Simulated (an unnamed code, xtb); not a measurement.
One start, two levels: [BF3(CH3)]−, start shape: seesaw, trans C/F.

```xyz
8

B     -0.0844    -0.5783    -0.4958
C      0.3994     0.4472     0.5836
H      0.5661    -0.0703     1.5284
H      1.3297     0.9102     0.2546
H     -0.3602     1.2168     0.7207
F     -0.5107    -1.4821    -1.4471
F     -0.1572     0.4367    -1.4275
F     -1.1826    -0.8800     0.2830
```
Charge -1, spin multiplicity 1.

With GFN2-xTB as run in xtb 6.7.1 the first stationary point (minimum) lies 87.8 kcal/mol below the start; the intended bonds are there, in a shape that is tetrahedral; point group C3v.

Question: What does PBE-D3(BJ)/def2-TZVPD, restricted as run in the unnamed code give from the same start?

Answer: The same connectivity: the first stationary point (minimum) lies 101.3 kcal/mol below the start; the intended bonds are there, in a shape that is tetrahedral; point group C3v.
Bonds (Å): B1–C2 1.632, B1–F6 1.440, B1–F7 1.440, B1–F8 1.440, C2–H3 1.104, C2–H4 1.104, C2–H5 1.104; angles (°): C2–B1–F6 111.0, C2–B1–F7 111.0, C2–B1–F8 111.0, F6–B1–F7 107.9, F6–B1–F8 107.9, F7–B1–F8 107.9, B1–C2–H3 111.4, B1–C2–H4 111.4, B1–C2–H5 111.4, H3–C2–H4 107.5, H3–C2–H5 107.5, H4–C2–H5 107.5.  Bonds are judged by distance (1.2 times the sum of covalent radii, 1.32 for bridging hydrogen, 1.5 where pieces are held stiffly; atoms across a flat four-ring of two O, N, S or halogen bridges, and doubly bridged s-block atoms, are not joined).
